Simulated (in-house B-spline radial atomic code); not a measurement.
Whole-atom quantities along the 115-electron series, configuration 1s2 2s2 2p6 3s2 3p6 3d10 4s2 4p6 4d10 4f14 5s2 5p6 5d10 5f14 6s2 6p6 6d10 7s2 7p1/2(2) 7p3/2(1). Breit and QED terms are first order and not part of the total energy; the density at the nucleus is averaged over the nuclear charge. Computed with a B-spline radial code for spherical atoms: Dirac-Hartree-Fock, jj configuration that fills j = l - 1/2 first, finite nuclei.

For ions that NIST doesn't list, the configuration is carried over from the isoelectronic series.

```
 ion    Z  E/Z² (Eh)  Σ<r²> (bohr²)  n(0)/Z³ (bohr⁻³)  Lamb diamagnetic shielding (ppm)  repulsion over attraction  Breit energy (eV)  vacuum polarisation (eV)
  Mc  115    -3.8524         92.202            24.845                           22128.5                    0.12055            2339.88                   -968.33
 Lv+  116    -3.8798         78.047            26.441                           22601.1                    0.11919            2425.68                  -1037.11
Ts2+  117    -3.9076         69.645            28.218                           23089.6                    0.11778            2514.78                  -1111.76
Og3+  118     -3.936         63.417            30.139                           23594.4                    0.11631            2607.28                  -1192.39
```

Cost: 4 timed runs behind this took 1.7 to 3 s of wall time each, on one thread (processor not recorded).
